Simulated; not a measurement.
The numbers below are computed, except where a source is named.
Neutral hafnium, configuration [Xe] 4f14 5d2 6s2.

Level of theory: Dirac Kohn-Sham, PBE, spin-unpolarised, spherical densities, finite nucleus; open shells fill j = l - 1/2 first; Fermi nuclear charge, rms radius 5.347 fm (a radial shooting solver on a logarithmic mesh with Libxc functionals).

Energy parts (hartree):
total: -15095.6307
kinetic: 16879.3146
electron-nucleus: -37589.9358
Hartree: 5924.6601
exchange-correlation: -309.6696

Orbitals (lengths in bohr, moments of r in powers of bohr; <r^-3> diverges for s and p1/2):
1s1/2: occ. 2; eigenvalue (hartree) -2395.247; <1/r> 83.78; <r^2> 0.0004952; <r> 0.01899; small-component weight 7.33e-02
2s1/2: occ. 2; eigenvalue (hartree) -409.3792; <1/r> 20.31; <r^2> 0.007584; <r> 0.07978; small-component weight 1.65e-02
2p1/2: occ. 2; eigenvalue (hartree) -391.0589; <1/r> 20.28; <r^2> 0.005433; <r> 0.06612; small-component weight 1.66e-02
2p3/2: occ. 4; eigenvalue (hartree) -347.2612; <1/r> 17.23; <r^2> 0.006639; <r^-3> 14850; <r> 0.07385; small-component weight 1.51e-02
3s1/2: occ. 2; eigenvalue (hartree) -93.26562; <1/r> 7.451; <r^2> 0.04968; <r> 0.2082; small-component weight 5.41e-03
3p1/2: occ. 2; eigenvalue (hartree) -85.12662; <1/r> 7.367; <r^2> 0.04570; <r> 0.1981; small-component weight 5.35e-03
3p3/2: occ. 4; eigenvalue (hartree) -75.74069; <1/r> 6.581; <r^2> 0.05237; <r^-3> 3320; <r> 0.2124; small-component weight 4.92e-03
3d3/2: occ. 4; eigenvalue (hartree) -61.93858; <1/r> 6.472; <r^2> 0.04080; <r^-3> 571.2; <r> 0.1863; small-component weight 4.80e-03
3d5/2: occ. 6; eigenvalue (hartree) -59.89145; <1/r> 6.284; <r^2> 0.04263; <r^-3> 490.4; <r> 0.1908; small-component weight 4.68e-03
4s1/2: occ. 2; eigenvalue (hartree) -18.77969; <1/r> 3.123; <r^2> 0.2477; <r> 0.4682; small-component weight 1.76e-03
4p1/2: occ. 2; eigenvalue (hartree) -15.44213; <1/r> 3.013; <r^2> 0.2567; <r> 0.4746; small-component weight 1.68e-03
4p3/2: occ. 4; eigenvalue (hartree) -13.29445; <1/r> 2.739; <r^2> 0.2932; <r^-3> 759.7; <r> 0.5075; small-component weight 1.51e-03
4d3/2: occ. 4; eigenvalue (hartree) -7.80370; <1/r> 2.520; <r^2> 0.3244; <r^-3> 113.4; <r> 0.5285; small-component weight 1.32e-03
4d5/2: occ. 6; eigenvalue (hartree) -7.41037; <1/r> 2.453; <r^2> 0.3385; <r^-3> 95.41; <r> 0.5400; small-component weight 1.27e-03
5s1/2: occ. 2; eigenvalue (hartree) -2.44603; <1/r> 1.181; <r^2> 1.454; <r> 1.136; small-component weight 3.70e-04
5p1/2: occ. 2; eigenvalue (hartree) -1.50255; <1/r> 1.046; <r^2> 1.827; <r> 1.268; small-component weight 2.96e-04
5p3/2: occ. 4; eigenvalue (hartree) -1.21764; <1/r> 0.9492; <r^2> 2.164; <r^-3> 98.40; <r> 1.378; small-component weight 2.52e-04
4f5/2: occ. 6; eigenvalue (hartree) -0.64207; <1/r> 1.933; <r^2> 0.5834; <r^-3> 15.99; <r> 0.6710; small-component weight 8.44e-04
4f7/2: occ. 8; eigenvalue (hartree) -0.57800; <1/r> 1.902; <r^2> 0.6088; <r^-3> 15.21; <r> 0.6839; small-component weight 8.23e-04
6s1/2: occ. 2; eigenvalue (hartree) -0.18493; <1/r> 0.3643; <r^2> 13.73; <r> 3.467; small-component weight 3.87e-05
5d3/2: occ. 2; eigenvalue (hartree) -0.10366; <1/r> 0.5497; <r^2> 7.629; <r^-3> 4.939; <r> 2.463; small-component weight 8.60e-05
5d5/2: occ. 0; eigenvalue (hartree) -0.08751; <1/r> 0.5218; <r^2> 8.578; <r^-3> 3.863; <r> 2.604; small-component weight 7.76e-05
6p1/2: occ. 0; eigenvalue (hartree) -0.06022; <1/r> 0.2621; <r^2> 27.03; <r> 4.811; small-component weight 1.90e-05
6p3/2: occ. 0; eigenvalue (hartree) -0.04637; <1/r> 0.2366; <r^2> 33.04; <r^-3> 4.713; <r> 5.316; small-component weight 1.56e-05

The highest occupied level is 5d3/2 at -2.821 eV. Summed over all electrons, <r^2> = 72.68 bohr^2, which gives a Langevin (diamagnetic) susceptibility term of -57.6 x 10^-6 cm^3/mol. The density falls to 0.001 e/bohr^3 at r = 4.98 bohr.

Time and hardware: the run behind this needed 0.28 s on one thread (processor not recorded).
